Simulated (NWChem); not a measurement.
System: GaNH₃Cl₃; SMILES of its parts N.[Cl][Ga]([Cl])[Cl]

Input file for NWChem:

```
start job
memory heap 200 mb stack 900 mb global 1100 mb
geometry units angstroms noautosym nocenter noautoz
  Ga     0.000000     0.000000    -0.041673
  Cl     0.168644    -2.122153     0.345484
  Cl    -1.922161     0.915026     0.345484
  Cl     1.753517     1.207127     0.345484
  N      0.000000     0.000000    -2.111742
  H      0.790112     0.543992    -2.463691
  H     -0.866167     0.412261    -2.463691
  H      0.076055    -0.956254    -2.463691
end
basis spherical
  Ga library 6-31g*
  Cl library 6-31g*
  N library 6-31g*
  H library 6-31g*
end
dft
  xc b3lyp
  iterations 150
end
property
  efieldgrad
end
task dft property
```

Output (shortened):

```
             Northwest Computational Chemistry Package (NWChem) 7.3.0
             --------------------------------------------------------

                             Geometry "geometry" -> ""
                             -------------------------

 Output coordinates in angstroms (scale by  1.889725989 to convert to a.u.)

  No.       Tag          Charge          X              Y              Z
 ---- ---------------- ---------- -------------- -------------- --------------
    1 Ga                  31.0000     0.00000000     0.00000000    -0.04167300
    2 Cl                  17.0000     0.16864400    -2.12215300     0.34548400
    3 Cl                  17.0000    -1.92216100     0.91502600     0.34548400
    4 Cl                  17.0000     1.75351700     1.20712700     0.34548400
    5 N                    7.0000     0.00000000     0.00000000    -2.11174200
    6 H                    1.0000     0.79011200     0.54399200    -2.46369100
    7 H                    1.0000    -0.86616700     0.41226100    -2.46369100
    8 H                    1.0000     0.07605500    -0.95625400    -2.46369100

 Effective nuclear repulsion energy (a.u.)     678.0146077226

                              NWChem Property Module
                              ----------------------

  itol2e modified to match energy
  convergence criterion.

                                 NWChem DFT Module
                                 -----------------

 Summary of "ao basis" -> "ao basis" (spherical)
 ------------------------------------------------------------------------------
       Tag                 Description            Shells   Functions and Types
 ---------------- ------------------------------  ------  ---------------------
 Ga                          6-31g*                 12       32   5s4p3d
 Cl                          6-31g*                  8       18   4s3p1d
 N                           6-31g*                  6       14   3s2p1d
 H                           6-31g*                  2        2   2s

  itol2e modified to match energy
  convergence criterion.

            General Information
            -------------------
          SCF calculation type: DFT
          Wavefunction type:  closed shell.
          No. of atoms     :     8
          No. of electrons :    92
           Alpha electrons :    46
            Beta electrons :    46
          Charge           :     0
          Spin multiplicity:     1
          Use of symmetry is: off; symmetry adaption is: off
          Maximum number of iterations: 150
          AO basis - number of functions:   106
                     number of shells:    48
          Convergence on energy requested:  1.00D-07
          Convergence on density requested:  1.00D-05
          Convergence on gradient requested:  5.00D-04

              XC Information
              --------------
                         B3LYP Method XC Potential
                     Hartree-Fock (Exact) Exchange  0.200
                        Slater Exchange Functional  0.800 local
                    Becke 1988 Exchange Functional  0.720 non-local
              Lee-Yang-Parr Correlation Functional  0.810
                  VWN I RPA Correlation Functional  0.190 local

             Grid Information
             ----------------
          Grid used for XC integration:  fine
          Radial quadrature: Mura-Knowles
          Angular quadrature: Lebedev.
          Tag              B.-S. Rad. Rad. Pts. Rad. Cut. Ang. Pts.
          ---              ---------- --------- --------- ---------
          Ga                  1.30      140           8.0       974
          Cl                  1.00      123          10.0       770
          N                   0.65       70          10.0       590
          H                   0.35       60          11.0       590
          Grid pruning is: on
          Number of quadrature shells:   759
          Spatial weights used:  Erf1

      Superposition of Atomic Density Guess
      -------------------------------------

 Sum of atomic energies:       -3357.08558233

      Non-variational initial energy
      ------------------------------

 Total energy =   -3358.340000
 1-e energy   =   -6017.472033
 2-e energy   =    1981.117426
 HOMO         =      -0.415526
 LUMO         =      -0.001269

   convergence    iter        energy       DeltaE   RMS-Dens  Diis-err
 ---------------- ----- ----------------- --------- --------- ---------
 d= 0,ls=0.0,diis     1  -3361.8923597420 -4.04D+03  1.59D-02  5.88D-01
 d= 0,ls=0.0,diis     2  -3361.9005606561 -8.20D-03  9.27D-03  4.36D-01
 d= 0,ls=0.0,diis     3  -3361.9619492162 -6.14D-02  1.87D-03  6.98D-02
 d= 0,ls=0.0,diis     4  -3361.9685725182 -6.62D-03  3.63D-04  7.68D-03
 d= 0,ls=0.0,diis     5  -3361.9690233803 -4.51D-04  4.13D-05  4.52D-05
  Resetting Diis
 d= 0,ls=0.0,diis     6  -3361.9690268405 -3.46D-06  1.26D-05  3.38D-06
 d= 0,ls=0.0,diis     7  -3361.9690270755 -2.35D-07  1.06D-05  8.92D-07
 d= 0,ls=0.0,diis     8  -3361.9690269825  9.30D-08  6.18D-06  1.88D-06

         Total DFT energy =    -3361.969026982450
      One electron energy =    -6019.324521027481
           Coulomb energy =     2147.406444007057
    Exchange-Corr. energy =     -168.065557684653
 Nuclear repulsion energy =      678.014607722626

 Numeric. integr. density =       91.999999660232

                       DFT Final Molecular Orbital Analysis
                       ------------------------------------

 Vector   44  Occ=2.000000D+00  E=-3.118207D-01
              MO Center=  2.0D-01, -4.5D-01,  3.0D-01, r^2= 5.4D+00
   Bfn.  Coefficient  Atom+Function         Bfn.  Coefficient  Atom+Function
  ----- ------------  ---------------      ----- ------------  ---------------
    41      0.438072  2 Cl pz                58      0.292115  3 Cl py
    77     -0.284978  4 Cl pz                76      0.280214  4 Cl py
    45      0.250925  2 Cl pz                40      0.246031  2 Cl py
    37     -0.172090  2 Cl pz                81     -0.163234  4 Cl pz
    59     -0.153101  3 Cl pz                62      0.150257  3 Cl py

 Vector   45  Occ=2.000000D+00  E=-3.118206D-01
              MO Center= -2.0D-01,  4.5D-01,  3.0D-01, r^2= 5.4D+00
   Bfn.  Coefficient  Atom+Function         Bfn.  Coefficient  Atom+Function
  ----- ------------  ---------------      ----- ------------  ---------------
    59      0.417458  3 Cl pz                77     -0.341321  4 Cl pz
    39      0.299536  2 Cl px                75      0.265356  4 Cl px
    57      0.253453  3 Cl px                63      0.239118  3 Cl pz
    81     -0.195506  4 Cl pz                55     -0.163992  3 Cl pz
    43      0.155607  2 Cl px                73      0.134083  4 Cl pz

 Vector   46  Occ=2.000000D+00  E=-3.016145D-01
              MO Center=  1.8D-07,  1.4D-05,  3.4D-01, r^2= 5.7D+00
   Bfn.  Coefficient  Atom+Function         Bfn.  Coefficient  Atom+Function
  ----- ------------  ---------------      ----- ------------  ---------------
    39      0.426962  2 Cl px                58     -0.386728  3 Cl py
    76      0.352798  4 Cl py                75     -0.242869  4 Cl px
    43      0.239708  2 Cl px                62     -0.217120  3 Cl py
    80      0.198070  4 Cl py                57     -0.184099  3 Cl px
    35     -0.167053  2 Cl px                54      0.151311  3 Cl py

[...]

          -----------------------
          Electric field gradient
          -----------------------

 1 a.u. = 0.324123 10**(16) esu/cm**3  ( or statvolts/cm**2 ) = 0.97174 10**(22) v/m**2

 ------------------------------------------------------------
   Atom      X         Y         Z
 ------------------------------------------------------------
    1 Ga   0.00000   0.00000  -0.07875
 ------------------------------------------------------------

 Electric field gradient in molecular frame (a.u.)
         XX             YY             ZZ             XY             XZ             YZ
 ------------------------------------------------------------------------------------------
        0.319107       0.319105      -0.638211       0.000000      -0.000000      -0.000000

 Principal components (a.u.) and orientation
 of principal axis w.r.t. absolute frame                      Asymmetry parameter eta
 --------------------------------------------------------------------------------------
       -0.638211       0.319107       0.319104                       0.000004

        0.000000       0.993833      -0.110885
        0.000000       0.110885       0.993833
        1.000000      -0.000000      -0.000000

 ------------------------------------------------------------
   Atom      X         Y         Z
 ------------------------------------------------------------
    2 Cl   0.31869  -4.01029   0.65287
 ------------------------------------------------------------

 Electric field gradient in molecular frame (a.u.)
         XX             YY             ZZ             XY             XZ             YZ
 ------------------------------------------------------------------------------------------
        1.009595      -1.823566       0.813971       0.226580      -0.029881       0.376001

 Principal components (a.u.) and orientation
 of principal axis w.r.t. absolute frame                      Asymmetry parameter eta
 --------------------------------------------------------------------------------------
       -1.894107       1.027602       0.866506                       0.085051

       -0.078462       0.996857      -0.010928
        0.987326       0.079219       0.137517
       -0.137950      -0.000000       0.990439

 ------------------------------------------------------------
   Atom      X         Y         Z
 ------------------------------------------------------------
    3 Cl  -3.63236   1.72915   0.65287
 ------------------------------------------------------------

 Electric field gradient in molecular frame (a.u.)
         XX             YY             ZZ             XY             XZ             YZ
 ------------------------------------------------------------------------------------------
       -1.311502       0.497533       0.813970       1.113508       0.340566      -0.162125

 Principal components (a.u.) and orientation
 of principal axis w.r.t. absolute frame                      Asymmetry parameter eta
 --------------------------------------------------------------------------------------
       -1.894111       1.027606       0.866505                       0.085054

        0.894281       0.429821       0.124563
       -0.425713       0.902914      -0.059282
       -0.137950      -0.000013       0.990439

 ------------------------------------------------------------
   Atom      X         Y         Z
 ------------------------------------------------------------
    4 Cl   3.31367   2.28114   0.65287
 ------------------------------------------------------------

 Electric field gradient in molecular frame (a.u.)
         XX             YY             ZZ             XY             XZ             YZ
 ------------------------------------------------------------------------------------------
       -0.919053       0.105081       0.813972      -1.340090      -0.310685      -0.213872

 Principal components (a.u.) and orientation
 of principal axis w.r.t. absolute frame                      Asymmetry parameter eta
 --------------------------------------------------------------------------------------
       -1.894112       1.027606       0.866506                       0.085053

        0.815819      -0.567038      -0.113613
        0.561614       0.823692      -0.078242
        0.137949       0.000024       0.990439

 ------------------------------------------------------------
   Atom      X         Y         Z
 ------------------------------------------------------------
    5 N    0.00000   0.00000  -3.99061
 ------------------------------------------------------------

 Electric field gradient in molecular frame (a.u.)
         XX             YY             ZZ             XY             XZ             YZ
 ------------------------------------------------------------------------------------------
       -0.251543      -0.251544       0.503086       0.000000      -0.000000      -0.000000

 Principal components (a.u.) and orientation
 of principal axis w.r.t. absolute frame                      Asymmetry parameter eta
 --------------------------------------------------------------------------------------
        0.503086      -0.251544      -0.251543                       0.000002

       -0.000000      -0.061170       0.998127
       -0.000001       0.998127       0.061170
        1.000000       0.000000       0.000000

 ------------------------------------------------------------
   Atom      X         Y         Z
 ------------------------------------------------------------
    6 H    1.49310   1.02800  -4.65570
 ------------------------------------------------------------

 Electric field gradient in molecular frame (a.u.)
         XX             YY             ZZ             XY             XZ             YZ
 ------------------------------------------------------------------------------------------
       -0.143854       0.018126       0.125727      -0.212035       0.145575       0.100228

 Principal components (a.u.) and orientation
 of principal axis w.r.t. absolute frame                      Asymmetry parameter eta
 --------------------------------------------------------------------------------------
       -0.354841       0.190729       0.164113                       0.075008

        0.773034       0.284307      -0.567087
        0.532235       0.195739       0.823658
       -0.345173       0.938539       0.000005

 ------------------------------------------------------------
   Atom      X         Y         Z
 ------------------------------------------------------------
    7 H   -1.63682   0.77906  -4.65570
 ------------------------------------------------------------

 Electric field gradient in molecular frame (a.u.)
         XX             YY             ZZ             XY             XZ             YZ
 ------------------------------------------------------------------------------------------
       -0.205996       0.080269       0.125727       0.176157      -0.159587       0.075957

 Principal components (a.u.) and orientation
 of principal axis w.r.t. absolute frame                      Asymmetry parameter eta
 --------------------------------------------------------------------------------------
       -0.354841       0.190729       0.164113                       0.075008

        0.847446      -0.311668       0.429766
       -0.403350       0.148348       0.902941
        0.345173       0.938539      -0.000005

 ------------------------------------------------------------
   Atom      X         Y         Z
 ------------------------------------------------------------
    8 H    0.14372  -1.80706  -4.65570
 ------------------------------------------------------------

 Electric field gradient in molecular frame (a.u.)
         XX             YY             ZZ             XY             XZ             YZ
 ------------------------------------------------------------------------------------------
        0.161258      -0.286985       0.125727       0.035878       0.014013      -0.176184

 Principal components (a.u.) and orientation
 of principal axis w.r.t. absolute frame                      Asymmetry parameter eta
 --------------------------------------------------------------------------------------
       -0.354839       0.190728       0.164112                       0.075008

       -0.074411       0.027361       0.996852
        0.935585      -0.344086       0.079282
        0.345172       0.938539       0.000006
```

Level: B3LYP/6-31G* (spherical d). All runs use the structure optimised with PBE0/def2-SVP. NWChem prints the field gradient with the sign opposite to the second derivative of the potential.
